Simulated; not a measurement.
Results of a calculation; reference values are marked as such.
Valence configurations of Cn (all share [Rn]). Level of theory: Dirac Kohn-Sham, LDA (Slater exchange, Perdew-Wang correlation), spin-unpolarised, spherical densities, point nucleus; open shells fill j = l - 1/2 first (a radial shooting solver on a logarithmic mesh with Libxc functionals). Energies are relative to 5f14 6d10 7s2; eigenvalues in eV.

valence                E (eV)  e(5f5/2)  e(5f7/2)  e(6d3/2)  e(6d5/2)  e(7p1/2)
5f14 6d10 7s2           0.000   -75.052   -68.731   -10.340    -7.145         -
5f14 6d9 7s2 7p1        4.734   -77.983   -71.659   -12.571    -9.218    -3.944
5f14 6d10 7s1 7p1       6.926   -76.393   -70.071   -11.547    -8.302    -3.672
5f14 6d10 7p2          14.054   -77.622   -71.300   -12.637    -9.344    -4.295
5f13.5 6d10 7s2 7p0.5  33.933   -79.837   -73.439   -12.048    -8.640    -3.479
5f13.5 6d10 7s1.5 7p1  37.525   -80.497   -74.099   -12.640    -9.208    -3.828
5f13 6d10 7s2 7p1      69.974   -84.689   -78.214   -13.791   -10.169    -3.999
5f13 6d10 7s1 7p2      77.519   -85.937   -79.462   -14.897   -11.230    -4.625
5f12 6d10 7s2 7p2      148.53   -94.563   -87.932   -17.354   -13.308    -5.002
5f11 6d10 7s2 7p3      240.01   -106.39   -99.603   -22.692   -18.193    -7.144

A standard periodic table (an extrapolation for this element) lists [Rn] 5f14 6d10 7s2 as the ground configuration; this level of theory agrees among the configurations tried. The energies are those of spherical spin-averaged densities, not of single terms.

Cost: 10 timed runs behind this took 0.25 to 0.27 s of wall time each (median 0.27 s), on one thread (processor not recorded).
